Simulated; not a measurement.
Reactions of C2H6O2SSi, SMILES `O=COC[SiH2]S`.

Program: an electronic-structure code. Geometries: PBE0-D4/def2-TZVP. ΔE: electronic, gas phase. CBS: MP2 limit from def2 TZ/QZ plus the TZ coupled-cluster correction, frozen cores. This one scheme is used for every species. Functionals use def2-TZVPP. B3LYP here is the variant with VWN-RPA as its local correlation; programs differ in this. def2 core potentials past Kr. For I, Sn, Te outer-core shells are correlated without core-valence functions, which leaves a few kJ/mol of doubt a bond. Each species was taken in one conformer, which may not be the lowest.

| reaction | CCSD(T)/CBS(def2) (kJ/mol) |
| --- | --- |
| `O=COC[SiH2]S` + NH₃ → `NCOC=O` + `[SiH3]S` | ? |
| `O=COC[SiH2]S` + `BC` → `BC[SiH2]S` + `COC=O` | -36 |
| `O=COC[SiH2]S` + H₂Te → `S[SiH2][TeH]` + `COC=O` | -83 |
| `O=COC[SiH2]S` + `[SnH4]` → `S[SiH2][SnH3]` + `COC=O` | -49 |
| `O=COC[SiH2]S` + `OCS` → `OCS[SiH2]S` + `COC=O` | -95 |
| `O=COC[SiH2]S` + HI → `O=COCI` + `[SiH3]S` | ? |
| `O=COC[SiH2]S` + H₂S → `S[SiH2]S` + `COC=O` | -78 |
| `O=COC[SiH2]S` + `CCS` → `CCSC=O` + `OC[SiH2]S` | 17 |
| `O=COC[SiH2]S` + `OC1CC1` → `O=CC1(O)CC1` + `OC[SiH2]S` | ? |
| `O=COC[SiH2]S` + H₂S → `SC[SiH2]S` + `O=CO` | -50 |

(1) Fill in the missing values. (Best estimate.)

Largest T1 diagnostic: 0.016, for `O=CO`.

Answers

(1) The program gave: `O=COC[SiH2]S` + NH₃ → `NCOC=O` + `[SiH3]S`: +30.3 kJ/mol; `O=COC[SiH2]S` + HI → `O=COCI` + `[SiH3]S`: +30.3 kJ/mol; `O=COC[SiH2]S` + `OC1CC1` → `O=CC1(O)CC1` + `OC[SiH2]S`: +19.6 kJ/mol.

Wall times of runs on species here (2 to 12 atoms): PBE0-D4/def2-TZVPP single point (24 runs), 0.25 to 5.5 s each on 2 to 4 threads, plus one NVIDIA H100 GPU for one of the runs; PBE0-D4/def2-TZVP vibrational analysis (21 runs), 1.5 s to 3.4 min each on 2 to 4 threads. They ran on various AMD EPYC, Arm Neoverse and Intel Xeon processors (where recorded). Some hosts and some GPUs were shared, and the program was a development build.
